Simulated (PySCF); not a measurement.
C3H9ClOSi, singlet, at a GFN2-xTB geometry; PySCF with PBE0/6-31G, COSMO(n-hexane).

PySCF was given this input:
```python
from pyscf import gto, scf, dft, solvent

mol = gto.Mole()
mol.atom = '''
    C     2.44432550   -0.10095646   -0.08442375
    O     1.22084969   -0.76972659   -0.22886522
    Si   -0.29322736   -0.17587538   -0.24512926
    C    -0.64874791    0.93826415   -1.74870807
    C    -1.36752223   -1.73182576   -0.18613726
    Cl   -0.56470109    0.96709387    1.42538571
    H     2.41337320    0.58459318    0.76504611
    H     3.21474545   -0.85332051    0.08373225
    H     2.68074616    0.46435934   -0.98841545
    H    -1.68813801    1.25011147   -1.77907386
    H    -0.43610781    0.41599488   -2.67710431
    H    -0.04134714    1.84017592   -1.73131973
    H    -1.16267211   -2.32365219    0.70042777
    H    -2.42045145   -1.47069373   -0.17514828
    H    -1.19017660   -2.36098786   -1.05135553
'''
mol.basis = '6-31g'
mol.verbose = 4
mol.build()

mf = dft.RKS(mol)
mf.xc = 'pbe0'
mf = mf.PCM()
mf.with_solvent.method = 'COSMO'
mf.with_solvent.eps = 1.8819
mf.kernel()
```

### Question
What does PySCF print? Leave out banner, timings and long lists.

### Answer

```
PySCF version 2.14.0

[INPUT] verbose = 4
[INPUT] num. atoms = 15
[INPUT] num. electrons = 66
[INPUT] charge = 0
[INPUT] spin (= nelec alpha-beta = 2S) = 0
[INPUT] symmetry False subgroup None
[INPUT] Mole.unit = angstrom
[INPUT] Symbol           X                Y                Z      unit          X                Y                Z       unit  Magmom
[INPUT]  1 C      2.444325500000  -0.100956460000  -0.084423750000 AA    4.619105754291  -0.190780059906  -0.159537765909 Bohr   0.0
[INPUT]  2 O      1.220849690000  -0.769726590000  -0.228865220000 AA    2.307071553360  -1.454572445895  -0.432492585238 Bohr   0.0
[INPUT]  3 Si    -0.293227360000  -0.175875380000  -0.245129260000 AA   -0.554119402629  -0.332356300254  -0.463227166517 Bohr   0.0
[INPUT]  4 C     -0.648747910000   0.938264150000  -1.748708070000 AA   -1.225955873784   1.773062275998  -3.304579324117 Bohr   0.0
[INPUT]  5 C     -1.367522230000  -1.731825760000  -0.186137260000 AA   -2.584242483954  -3.272676381867  -0.351748442977 Bohr   0.0
[INPUT]  6 Cl    -0.564701090000   0.967093870000   1.425385710000 AA   -1.067130402343   1.827542551046   2.693588613769 Bohr   0.0
[INPUT]  7 H      2.413373200000   0.584593180000   0.765046110000 AA    4.560614384365   1.104721004489   1.445727620564 Bohr   0.0
[INPUT]  8 H      3.214745450000  -0.853320510000   0.083732250000 AA    6.074988460692  -1.612542060374   0.158231020294 Bohr   0.0
[INPUT]  9 H      2.680746160000   0.464359340000  -0.988415450000 AA    5.065876051879   0.877511975984  -1.867834497789 Bohr   0.0
[INPUT] 10 H     -1.688138010000   1.250111470000  -1.779073860000 AA   -3.190118499368   2.362368303477  -3.361962350773 Bohr   0.0
[INPUT] 11 H     -0.436107810000   0.415994880000  -2.677104310000 AA   -0.824124321684   0.786116392421  -5.058993952793 Bohr   0.0
[INPUT] 12 H     -0.041347140000   1.840175920000  -1.731319730000 AA   -0.078134770634   3.477428509820  -3.271720123756 Bohr   0.0
[INPUT] 13 H     -1.162672110000  -2.323652190000   0.700427770000 AA   -2.197131860570  -4.391066247846   1.323616655340 Bohr   0.0
[INPUT] 14 H     -2.420451450000  -1.470693730000  -0.175148280000 AA   -4.573990338306  -2.779208362815  -0.330982280389 Bohr   0.0
[INPUT] 15 H     -1.190176600000  -2.360987860000  -1.051355530000 AA   -2.249107813866  -4.461620438823  -1.986774011247 Bohr   0.0

nuclear repulsion = 392.931120985246
number of shells = 52
number of NR pGTOs = 216
number of NR cGTOs = 80
basis = 6-31g
ecp = {}

******** <class 'pyscf.solvent._attach_solvent.PCMRKS'> ********
method = PCMRKS
initial guess = minao
damping factor = 0
level_shift factor = 0
DIIS = <class 'pyscf.scf.diis.CDIIS'>
diis_start_cycle = 1
diis_space = 8
diis_damp = 0
SCF conv_tol = 1e-09
SCF conv_tol_grad = None
SCF max_cycles = 50
direct_scf = True
direct_scf_tol = 1e-13
XC library pyscf.dft.libxc version 7.1.2
    S. Lehtola, C. Steigemann, M. J. T. Oliveira, and M. A. L. Marques,  SoftwareX 7, 1–5 (2018)
XC functionals = pbe0
    C. Adamo and V. Barone,  J. Chem. Phys. 110, 6158 (1999)
    M. Ernzerhof and G. E. Scuseria,  J. Chem. Phys. 110, 5029 (1999)
radial grids:
    Treutler-Ahlrichs [JCP 102, 346 (1995); DOI:10.1063/1.469408] (M4) radial grids

becke partition: Becke, JCP 88, 2547 (1988); DOI:10.1063/1.454033
pruning grids: <function nwchem_prune>
grids dens level: 3
symmetrized grids: False
atomic radii adjust function: <function treutler_atomic_radii_adjust>
small_rho_cutoff = 0
******** <class 'pyscf.solvent.pcm.PCM'> (In testing) ********

WARN: PCM is an experimental feature. It is still in testing.
Features and APIs may be changed in the future.

lebedev_order = 29 (302 grids per sphere)
eps = 1.8819
frozen = False
Set gradient conv threshold to 3.16228e-05
Initial guess from minao.
tot grids = 182768
PCM E_diel = -0.000147874223406216
Solvent Energy = -0.000147874223406216
init E= -944.588630048999
  HOMO = -0.339688102098709  LUMO = 0.00922608319319584  gap/eV = 9.49444
PCM E_diel = -0.00530872008753742
Solvent Energy = -0.00530872008753742
cycle= 1 E= -943.984163608616  delta_E= 0.604  |g|= 0.718  |ddm|= 3.36
  HOMO = -0.17804529786614  LUMO = 0.0716981293218828  gap/eV = 6.79586
PCM E_diel = -0.00203976954394653
Solvent Energy = -0.00203976954394653
cycle= 2 E= -943.889598128841  delta_E= 0.0946  |g|= 1.02  |ddm|=  1.8
  HOMO = -0.294678922383225  LUMO = 0.0591724111829848  gap/eV = 9.62879
PCM E_diel = -0.00315873445222833
Solvent Energy = -0.00315873445222833
cycle= 3 E= -944.097400726029  delta_E= -0.208  |g|= 0.142  |ddm|= 1.14
  HOMO = -0.292728712301405  LUMO = 0.058478850420173  gap/eV = 9.55684
PCM E_diel = -0.00309529214642462
Solvent Energy = -0.00309529214642462
cycle= 4 E= -944.102194314922  delta_E= -0.00479  |g|= 0.0178  |ddm|= 0.166
  HOMO = -0.291832529756845  LUMO = 0.0595701227041721  gap/eV = 9.56215
PCM E_diel = -0.00310672014764299
Solvent Energy = -0.00310672014764299
cycle= 5 E= -944.102264377522  delta_E= -7.01e-05  |g|= 0.00623  |ddm|= 0.0208
  HOMO = -0.292250380915497  LUMO = 0.0595372893763166  gap/eV = 9.57263
PCM E_diel = -0.0030925418798703
Solvent Energy = -0.0030925418798703
cycle= 6 E= -944.102276314373  delta_E= -1.19e-05  |g|= 0.000605  |ddm|= 0.00945
  HOMO = -0.292341392352413  LUMO = 0.0594664178798505  gap/eV = 9.57318
PCM E_diel = -0.00309434291002295
Solvent Energy = -0.00309434291002295
cycle= 7 E= -944.102276420981  delta_E= -1.07e-07  |g|= 0.000104  |ddm|= 0.0011
  HOMO = -0.292324089987568  LUMO = 0.0594900378817562  gap/eV = 9.57335
PCM E_diel = -0.00309403757967172
Solvent Energy = -0.00309403757967172
cycle= 8 E= -944.102276424401  delta_E= -3.42e-09  |g|= 3.55e-05  |ddm|= 0.00021
  HOMO = -0.292324292703911  LUMO = 0.0594882137938157  gap/eV = 9.57331
PCM E_diel = -0.00309407576595324
Solvent Energy = -0.00309407576595324
cycle= 9 E= -944.102276424703  delta_E= -3.03e-10  |g|= 1.26e-05  |ddm|= 4.34e-05
  HOMO = -0.292324484191688  LUMO = 0.059486418195543  gap/eV = 9.57326
PCM E_diel = -0.0030940576954385
Solvent Energy = -0.0030940576954385
Extra cycle  E= -944.102276424689  delta_E= 1.41e-11  |g|= 1.51e-05  |ddm|= 2.87e-05
converged SCF energy = -944.102276424689
```
